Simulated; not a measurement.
All-electron atom: Ca III in [He] 2s2 2p5.75 3s2 3p6 3d0.25 (fractional occupations, a model configuration).

Calculated with a radial shooting solver on a logarithmic mesh with Libxc functionals: scalar-relativistic Kohn-Sham, PBE, spin-polarised, spherical densities, finite nucleus; open shells are filled with parallel spins first; Fermi nuclear charge, rms radius 3.4776 fm.

Energy parts (hartree):
total: -676.55538
kinetic: 681.19605
electron-nucleus: -1594.37714
Hartree: 271.94038
exchange-correlation: -35.31468

Orbitals (lengths in bohr, moments of r in powers of bohr; r(90%) holds 90 % of the orbital's charge):
| orbital | occ. | eigenvalue (hartree) | <r^4> | <1/r> | <r> | r(90%) |
|---|---|---|---|---|---|---|
| 1s up | 1 | -146.2092 | 0.0001625 | 19.74 | 0.07684 | 0.137 |
| 1s down | 1 | -146.1860 | 0.0001624 | 19.74 | 0.07683 | 0.137 |
| 2s up | 1 | -16.10193 | 0.04287 | 4.068 | 0.3626 | 0.564 |
| 2s down | 1 | -16.05871 | 0.04300 | 4.065 | 0.3628 | 0.564 |
| 2p up | 3 | -13.20892 | 0.03561 | 3.972 | 0.3255 | 0.536 |
| 2p down | 2.75 | -13.16012 | 0.03577 | 3.969 | 0.3258 | 0.537 |
| 3s up | 1 | -2.34677 | 3.603 | 1.229 | 1.138 | 1.70 |
| 3s down | 1 | -2.33524 | 3.614 | 1.228 | 1.139 | 1.70 |
| 3p up | 3 | -1.63648 | 5.614 | 1.104 | 1.237 | 1.90 |
| 3p down | 3 | -1.62501 | 5.638 | 1.103 | 1.239 | 1.91 |
| 3d up | 0.25 | -0.61891 | 28.23 | 0.7836 | 1.678 | 2.84 |
| 3d down | 0 | -0.60859 | 27.74 | 0.7829 | 1.676 | 2.83 |
| 4s up | 0 | -0.55203 | 199.1 | 0.4111 | 3.204 | 4.65 |
| 4p up | 0 | -0.41089 | 379.9 | 0.3509 | 3.746 | 5.47 |

The highest occupied level is 3d up at -16.841 eV. Summed over all electrons, <r^2> = 15.76 bohr^2, which gives a Langevin (diamagnetic) susceptibility term of -12.5 x 10^-6 cm^3/mol. The spin density at the nucleus is -0.1391 e/bohr^3 (1s -0.5934, 2s 0.3891, 3s 0.0652). Spin moment in Bohr magnetons: 0.5. The electron density at the nucleus is 6197 e/bohr^3 (large components only). The density falls to 0.001 e/bohr^3 at r = 3.03 bohr.

Timing: the calculation behind this took 0.13 s (wall time) on one thread of Arm Neoverse V2. The host was shared, so the time is rough.
